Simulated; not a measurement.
Compare A (`F[SiH2][SiH](F)F`) with its isomer B (`F[Si](F)(F)[SiH3]`).

Program: an electronic-structure code. Geometries: PBE0-D4/def2-TZVP. ΔE: electronic, gas phase. CBS: MP2 limit from def2 TZ/QZ plus the TZ coupled-cluster correction, frozen cores. DFT in def2-TZVPP. B3LYP here is the variant with VWN-RPA as its local correlation; programs differ in this. Each species was taken in one conformer, which may not be the lowest.

Question: Which is lower in electronic energy at CCSD(T)/CBS, and by how much? (An estimate is asked.)

Answer: Computed: B, by 48.5 kJ/mol.

Question: Give E(B) − E(A) in kJ/mol with CCSD/def2-TZVPP, CCSD(T)/def2-SVP, B3LYP, PBE-D4, B2PLYP, LDA (SPW92), HF/def2-TZVPP. (Estimate.)

Answer: The calculation gave: CCSD/def2-TZVPP -49.6, CCSD(T)/def2-SVP -50.5, B3LYP -44.4, PBE-D4 -48.4, B2PLYP -46.3, LDA (SPW92) -55.3, HF/def2-TZVPP -43.5. None reverses the order clearly.

Question: Does the order hold for the free energy at 298.15 K (harmonic terms from PBE0-D4)? (An estimate is asked.)

Answer: Computed: Yes: G(B) − G(A) = -45.9 kJ/mol, for one conformer each. Modes under 60 cm⁻¹, often nearly free rotors, make the harmonic entropy too high.

Largest T1 diagnostic: 0.013.

Leaving LDA and LC-ωPBE aside and taking each functional with its dispersion term where it has one, the values, not all of them listed here, spread over 7.7 kJ/mol, from r2SCAN0-D4 to BLYP-D4. LDA lies −7.8 kJ/mol from PBE without D4. In def2-TZVPP, CCSD(T) changes the Hartree–Fock value by −7.0 kJ/mol (the triples alone add −0.9 kJ/mol) and MP2 by −5.3 kJ/mol.

Wall-clock times of runs on species here (8 atoms): LC-wPBE/def2-TZVPP single point, 1.6 s; PBE0-D4/def2-TZVPP single point (2 runs), 1.8 to 3.5 s each; r2SCAN0-D4/def2-TZVPP single point (2 runs), 2.9 to 6.5 s each; CCSD(T)/def2-TZVPP single point (2 runs), 60 s to 2.3 min each. They ran on 4 threads of AMD EPYC 7B13 (where recorded). Some hosts were shared, so the times are rough. The program was a development build.
